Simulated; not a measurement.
A set of 12 reactions (isomerisation), with CCSD(T)/CBS values in kJ/mol:

| reaction | ΔE |
| --- | --- |
| `C#CN(C)[SiH3]` → `C#C[SiH2]CN` | -27.7 |
| `C=N[SiH](N)F` → `N[Si]1(F)CN1` | 61.5 |
| `CCC[O][AlH2]` → `C[CH](C)[AlH][OH]` | -66.8 |
| `C[C@@H]1CCC[C@@H]1C` → `CC/C=C(\C)CC` | 57.3 |
| `FC(F)C[SiH3]` → `C[Si](C)(F)F` | -482.3 |
| `FC(F)C[SiH3]` → `C[SiH](F)CF` | -196.7 |
| `OCO[SiH2][SiH3]` → `O[SiH2]C[SiH2]O` | -275.0 |
| `C#CN(C)[SiH3]` → `C=C=C(N)[SiH3]` | 0.8 |
| `OC(Cl)C[SiH3]` → `OC[SiH2]CCl` | 19.3 |
| `CCNc1ccccc1` → `CN(C)c1ccccc1` | 36.9 |
| `C=C(Br)CO` → `C[C@H]1O[C@@H]1Br` | 36.1 |
| `OCO[SiH2][SiH3]` → `OC([SiH3])O[SiH3]` | 15.4 |

Program: an electronic-structure code. Geometries: PBE0-D4/def2-TZVP. ΔE: electronic, gas phase. CCSD(T)/CBS adds triple-zeta CCSD(T) − MP2 to the extrapolated MP2 energy (def2 sets, frozen cores). Functionals use def2-TZVPP. B3LYP here is the variant with VWN-RPA as its local correlation; programs differ in this. For Br outer-core shells are correlated without core-valence functions, which leaves a few kJ/mol of doubt a bond. Scalar relativity is left out up to krypton. Each species was taken in one conformer, which may not be the lowest.

(1) Give the mean, mean absolute and largest difference (level minus CCSD(T)/CBS, kJ/mol) for: PBE-D4, B3LYP-D4, ωB97X-V, ωB97M-V, r2SCAN, HF/def2-TZVPP, MP2/def2-TZVPP, SCS-MP2/def2-TZVPP, CCSD(T)/def2-TZVPP, HF/def2-QZVPP, MP2/def2-QZVPP, HF/CBS(def2), MP2/CBS(def2), CCSD/CBS(def2). (An estimate is asked.)

The largest T1 diagnostic in the set is 0.013, for `C=C=C(N)[SiH3]` (customary mark 0.02).

CCSD(T)/CBS is a level of theory with its own doubt, and the functionals carry their triple-zeta basis error, so these figures describe this set and don't rank the functionals.

Results:

(1) The program gave:
| level | mean | mean absolute | largest |
| --- | --- | --- | --- |
| PBE-D4 | 3.1 | 14.5 | 34.8 |
| B3LYP-D4 | 2.6 | 8.4 | -17.9 |
| ωB97X-V | 4.8 | 9.6 | 24.6 |
| ωB97M-V | 0.6 | 4.7 | 12.4 |
| r2SCAN | 0.0 | 8.4 | -17.8 |
| HF/def2-TZVPP | 10.0 | 13.5 | 31.8 |
| MP2/def2-TZVPP | -1.4 | 6.9 | -14.6 |
| SCS-MP2/def2-TZVPP | 2.1 | 4.8 | 14.4 |
| CCSD(T)/def2-TZVPP | 3.2 | 3.9 | 11.4 |
| HF/def2-QZVPP | 9.3 | 12.9 | 31.6 |
| MP2/def2-QZVPP | -3.4 | 8.2 | -19.3 |
| HF/CBS(def2) | 9.2 | 12.9 | 31.6 |
| MP2/CBS(def2) | -4.5 | 8.8 | -22.1 |
| CCSD/CBS(def2) | 0.4 | 1.4 | 3.6 |

Wall-clock times of runs on species here (10 to 21 atoms): PBE-D4/def2-TZVPP single point (21 runs), 0.95 to 6.5 s each on 2 to 4 threads, plus one NVIDIA H100 GPU for 5 of the runs; B97M-V/def2-TZVPP single point (17 runs), 2.5 to 13 s each on 2 to 4 threads, plus one NVIDIA H100 GPU for 4 of the runs; MP2/def2-QZVPP single point (21 runs), 8 to 38 s each on 2 to 4 threads, plus one NVIDIA H100 GPU for 5 of the runs; PBE0-D4/def2-TZVP vibrational analysis (13 runs), 60 s to 4.1 min each on 4 threads. They ran on various AMD EPYC, Arm Neoverse and Intel Xeon processors (where recorded). Some hosts and some GPUs were shared, and the program was a development build.
